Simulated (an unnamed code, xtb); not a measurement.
One start relaxed at several levels (xtb for GFN2-xTB, else the unnamed code in def2-TZVP with def2 ECPs; correlated levels with the program's default frozen cores; the unnamed code runs restricted): SbH3, start shape: pyramidal, angles summing to 284°.

```xyz
4

Sb     0.2052     0.4349     0.4578
H     -0.1431     0.8972    -1.1092
H     -1.1960    -0.4547     0.6470
H      1.1340    -0.8774     0.0044
```
Charge 0, spin multiplicity 1.

Bonds are judged by distance (1.2 times the sum of covalent radii, 1.32 for bridging hydrogen, 1.5 where pieces are held stiffly; atoms across a flat four-ring of two O, N, S or halogen bridges, and doubly bridged s-block atoms, are not joined).

| level | first stationary point | lowering from it (kcal/mol) | final structure | point group | Sb–H bonds (Å) | lowest mode (cm⁻¹) | rough cost (core-s, shared machine) |
|---|---|---|---|---|---|---|---|
| GFN2-xTB | minimum | 0.0 | same bonds, pyramidal, angles summing to 267° | C3v | 1.684 | 822 | - |
| HF | minimum | 0.0 | same bonds, pyramidal, angles summing to 281° | C3v | 1.696 | 885 | 20 |
| MP2 | minimum | 0.0 | same bonds, pyramidal, angles summing to 275° | C3v | 1.687 | 824 | 20 |
| CCSD(T) | minimum | 0.0 | same bonds, pyramidal, angles summing to 275° | C3v | ___ | ___ | 200 |

Problem. Estimate the withheld CCSD(T) entries.

Solution. 
- CCSD(T), Sb–H bonds (Å): 1.700
- CCSD(T), lowest mode (cm⁻¹): 812

CCSD(T): Frozen orbitals beyond the core potentials: 4.
